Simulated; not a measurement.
Reactions of BH9OSi3, SMILES `B[SiH]([SiH3])O[SiH3]`.

Computed with an electronic-structure code on PBE0-D4/def2-TZVP structures; ΔE is electronic, products minus reactants. CCSD(T)/CBS adds triple-zeta CCSD(T) − MP2 to the extrapolated MP2 energy (def2 sets, frozen cores). This one scheme is used for every species. DFT in def2-TZVPP. B3LYP here is the variant with VWN-RPA as its local correlation; programs differ in this. One conformer a species, not always the lowest.

```csv
reaction,CCSD(T)/CBS(def2) (kcal/mol)
`B[SiH]([SiH3])O[SiH3]` + `C=C=N` → `BN=C=C` + `[SiH3]O[SiH2][SiH3]`,-33.9
`B[SiH]([SiH3])O[SiH3]` + `OCS` → `OCS[SiH3]` + `B[SiH](O)[SiH3]`,10.3
`B[SiH]([SiH3])O[SiH3]` + `O[SiH3]` → `[SiH3]O[SiH3]` + `B[SiH](O)[SiH3]`,0.1
`B[SiH]([SiH3])O[SiH3]` + `CCN[SiH2]Cl` → `BN(CC)[SiH2]Cl` + `[SiH3]O[SiH2][SiH3]`,?
`B[SiH]([SiH3])O[SiH3]` + `CNCS` → `CNCS[SiH3]` + `B[SiH](O)[SiH3]`,9.0
`B[SiH]([SiH3])O[SiH3]` + `Cl[SiH]1N[SiH2]1` → `BN1[SiH2][SiH]1Cl` + `[SiH3]O[SiH2][SiH3]`,?
`B[SiH]([SiH3])O[SiH3]` + `[OH][AlH][CH2]F` → `F[CH2][AlH][O][SiH3]` + `B[SiH](O)[SiH3]`,-0.5
`B[SiH]([SiH3])O[SiH3]` + `CB(C)N` → `CB(C)N[SiH3]` + `B[SiH](O)[SiH3]`,?
`B[SiH]([SiH3])O[SiH3]` + `CC(C)[CH2][AlH2]` → `BCC(C)C` + `[AlH2][SiH]([SiH3])O[SiH3]`,-7.0
`B[SiH]([SiH3])O[SiH3]` + `C[SiH](N)O` → `C[SiH](N)O[SiH3]` + `B[SiH](O)[SiH3]`,-0.4
```

(1) Fill in the missing values. (Estimate.)

Largest T1 diagnostic: 0.017, for `BN=C=C`.

## Answers

(1) The calculation gave: `B[SiH]([SiH3])O[SiH3]` + `CCN[SiH2]Cl` → `BN(CC)[SiH2]Cl` + `[SiH3]O[SiH2][SiH3]`: -37.4 kcal/mol; `B[SiH]([SiH3])O[SiH3]` + `Cl[SiH]1N[SiH2]1` → `BN1[SiH2][SiH]1Cl` + `[SiH3]O[SiH2][SiH3]`: -32.1 kcal/mol; `B[SiH]([SiH3])O[SiH3]` + `CB(C)N` → `CB(C)N[SiH3]` + `B[SiH](O)[SiH3]`: +15.6 kcal/mol.

Wall-clock times of runs on species here (6 to 16 atoms): PBE0-D4/def2-TZVPP single point (24 runs), 0.6 to 12 s each on 2 to 4 threads, plus one NVIDIA H100 GPU for 2 of the runs; PBE0-D4/def2-TZVP vibrational analysis (19 runs), 15 s to 8.3 min each on 2 to 4 threads. They ran on various AMD EPYC, Arm Neoverse and Intel Xeon processors (where recorded). Some hosts and some GPUs were shared, and the program was a development build.
